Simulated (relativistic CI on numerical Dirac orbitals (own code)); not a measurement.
## Calculated levels, Rg LIV

Calculated at this level of theory: Dirac-Coulomb-Breit CI, separate exchange-only KLI orbitals for each configuration, a model potential for QED, unscaled Slater integrals (own radial code, finite nucleus).

Configuration list (outside the closed core [Ar] 3d10): 4s²4p⁶4d¹⁰4f¹², 4s²4p⁶4d⁹4f¹³, 4s²4p⁶4d¹⁰4f¹¹5s, 4s²4p⁶4d⁸4f¹⁴, 4s²4p⁶4d¹⁰4f¹⁰5s², 4s²4p⁵4d¹⁰4f¹³, 4s²4p⁶4d¹⁰4f¹¹5p, 4s²4p⁶4d¹⁰4f¹⁰5s5p, 4s²4p⁶4d⁹4f¹²5s, 4s²4p⁴4d¹⁰4f¹⁴, 4s²4p⁶4d⁸4f¹³5s, 4s4p⁶4d¹⁰4f¹³, 4s²4p⁶4d¹⁰4f¹¹5f, 4s²4p⁵4d¹⁰4f¹¹5s², 4p⁶4d¹⁰4f¹⁴, 4s4p⁶4d⁹4f¹⁴. Levels of other configurations are missing.

The lowest level is 4s²4p⁶4d¹⁰4f¹² ³H6, with 92 % of that term; Hund's rules for 4s²4p⁶4d¹⁰4f¹² give ³H with J = 6, in agreement.

```
No.   Configuration  Term  J   E (eV)    %  Lifetime (s)     jj configuration (%)
  1  4s²4p⁶4d¹⁰4f¹²    ³H  6    0.000   92                           4f7/2^6 (99)
  2  4s²4p⁶4d¹⁰4f¹²    ³F  4    2.022   60      1.40e+04            4f7/2^6 (100)
  3  4s²4p⁶4d¹⁰4f¹²    ¹D  2   10.228   53      4.76e+00             4f7/2^6 (99)
  4  4s²4p⁶4d¹⁰4f¹²    ³P  0   23.575   55      1.38e-01             4f7/2^6 (98)
  5  4s²4p⁶4d¹⁰4f¹²    ³H  5   35.414  100      1.71e-06    4f5/2^5 4f7/2^7 (100)
  6  4s²4p⁶4d¹⁰4f¹²    ¹G  4   38.098   38      4.08e-06    4f5/2^5 4f7/2^7 (100)
  7  4s²4p⁶4d¹⁰4f¹²    ³F  3   38.852  100      2.17e-06    4f5/2^5 4f7/2^7 (100)
  8  4s²4p⁶4d¹⁰4f¹²    ³P  2   46.077   57      2.99e-06     4f5/2^5 4f7/2^7 (98)
  9  4s²4p⁶4d¹⁰4f¹²    ¹I  6   47.602   92      7.78e-06     4f5/2^5 4f7/2^7 (99)
 10  4s²4p⁶4d¹⁰4f¹²    ³P  1   50.989  100      2.93e-06    4f5/2^5 4f7/2^7 (100)
 11  4s²4p⁶4d¹⁰4f¹²    ³H  4   73.203   71      1.23e-06    4f5/2^4 4f7/2^8 (100)
 12  4s²4p⁶4d¹⁰4f¹²    ³F  2   80.133   44      1.18e-06     4f5/2^4 4f7/2^8 (99)
 13  4s²4p⁶4d¹⁰4f¹²    ¹S  0   96.983   55      8.23e-07     4f5/2^4 4f7/2^8 (98)
 14     4f¹¹(4I°)5s   ⁵I°  8  436.884   75                        4f7/2^5 5s (97)
 15     4f¹¹(4I°)5s   ³I°  7  439.926   55      1.54e-07          4f7/2^5 5s (98)
 16     4f¹¹(2G°)5s   ³G°  5  443.396   47      9.37e-08          4f7/2^5 5s (99)
 17     4f¹¹(4F°)5s   ³F°  4  445.129   25      6.73e-08          4f7/2^5 5s (99)
 18     4f¹¹(2H°)5s   ³H°  6  445.936   49      1.03e-07          4f7/2^5 5s (98)
 19     4f¹¹(4G°)5s   ³G°  5  447.959   28      4.96e-08          4f7/2^5 5s (98)
 20     4f¹¹(2P°)5s   ³P°  2  447.998   40      2.64e-08          4f7/2^5 5s (99)
 21     4f¹¹(2D°)5s   ³D°  1  448.795   41      1.52e-08         4f7/2^5 5s (100)
 22     4f¹¹(2D°)5s   ³D°  3  455.421   61      7.02e-08          4f7/2^5 5s (97)
 23     4f¹¹(2D°)5s   ³D°  2  456.535   35      1.74e-07          4f7/2^5 5s (97)
 24     4f¹¹(2F°)5s   ³F°  4  459.471   51      9.67e-08          4f7/2^5 5s (96)
 25     4f¹¹(2F°)5s   ¹F°  3  460.913   27      4.21e-08          4f7/2^5 5s (96)
 26     4f¹¹(4I°)5s   ⁵I°  7  472.553   72      4.32e-07  4f5/2^5 4f7/2^6 5s (99)
 27     4f¹¹(4I°)5s   ⁵I°  6  473.878   49      8.42e-07  4f5/2^5 4f7/2^6 5s (99)
 28     4f¹¹(4F°)5s   ⁵F°  5  478.488   38      1.96e-07  4f5/2^5 4f7/2^6 5s (99)
 29     4f¹¹(2H°)5s   ³H°  4  478.828   32      1.92e-07  4f5/2^5 4f7/2^6 5s (99)
 30     4f¹¹(2H°)5s   ³H°  6  479.750   37      7.87e-07  4f5/2^5 4f7/2^6 5s (98)
```

Energies count from the lowest computed level; ° marks odd parity; lifetimes are radiative, by E1, M1, E2, M2 decay to levels of this space only; some are left blank where a channel outside the calculation adds to the decay or the decay crosses a small, uncertain gap. Percentages are summed over parent terms; the parents shown are those of the largest component, closed shells are left out there. Filled j subshells are mostly left out of the jj labels.

The mean weight of the leading LS term, summed over parents, in these 30 levels is 56 %, and that of the leading jj configuration (from the same eigenvectors) 99 %, so jj coupling describes them better and the LS labels are nominal.

At this charge energies of transitions that change n are usually good to better than 1 %, and those within a shell (Δn = 0) to a few per cent.

LS names give the leading component of a level, which can be under half, so a name can repeat, a term be missing and a line seem to break the LS rules.

The calculation behind this took 2.2 s on one thread (processor not recorded).
